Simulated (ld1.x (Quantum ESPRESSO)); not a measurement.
**Logarithmic derivatives: Fe, TM semilocal**

iron, norm-conserving Troullier–Martins (semilocal form), made with ld1.x (Quantum ESPRESSO) 7.5 (PBEsol, scalar-relativistic). Core [Ar], reference 3d6 4s2 4p0. Waves: 4p (bound, empty): rc 2.20 bohr; 3d (bound): rc 1.20 bohr; 4s (bound): rc 1.80 bohr. Local part: the s channel. Core correction: none.

The phase is arctan(r·u′/u) with u = r·R(r), unwrapped; energies in Ry, scanned from -3 to 5 Ry. A pole is an energy at which the radial function vanishes at the test radius. The pseudo phase is shifted by a multiple of π to meet the all-electron one at the reference energy, and phase errors are pseudo minus all-electron; the curves can meet again beyond the range given. Levels narrower than the energy grid can be missing from the lists of poles.

```
channel  radius (bohr)  reference energy (Ry)  poles, all-electron  poles, pseudo  unbroken range about the reference energy with phases within 0.05 rad  phase error 1 Ry above the reference energy (rad)
      s           2.39                  -0.39                 2.24           1.90                                                              below 2.3                                             -0.014
      p           2.39                  -0.10                 3.33           2.76                                                              below 2.4                                             -0.039
      d           2.39                  -0.55                -0.37          -0.36                                                              below 1.7                                             +0.003
```

Phases in the d channel:

```
E (Ry)  all-electron  pseudo
 -3.00         1.335   1.335
 -2.76         1.324   1.324
 -2.52         1.312   1.312
 -2.28         1.298   1.298
 -2.04         1.281   1.281
 -1.80         1.259   1.259
 -1.56         1.229   1.229
 -1.32         1.184   1.184
 -1.08         1.100   1.101
 -0.84         0.859   0.860
 -0.60        -0.739  -0.739
 -0.36        -1.578  -1.577
 -0.12        -1.740  -1.738
  0.12        -1.821  -1.820
  0.36        -1.885  -1.883
  0.60        -1.949  -1.945
  0.84        -2.022  -2.016
  1.08        -2.117  -2.106
  1.32        -2.249  -2.231
  1.56        -2.450  -2.417
  1.80        -2.765  -2.707
  2.04        -3.210  -3.124
  2.28        -3.665  -3.579
  2.52        -3.994  -3.929
  2.76        -4.203  -4.156
  3.00        -4.338  -4.302
  3.24        -4.430  -4.402
  3.48        -4.497  -4.473
  3.72        -4.547  -4.526
  3.96        -4.587  -4.568
  4.20        -4.620  -4.603
  4.44        -4.648  -4.631
  4.68        -4.672  -4.655
  4.92        -4.694  -4.677
```

Time and hardware: the calculation behind this needed 2.8 s of wall time on one thread (processor not recorded).
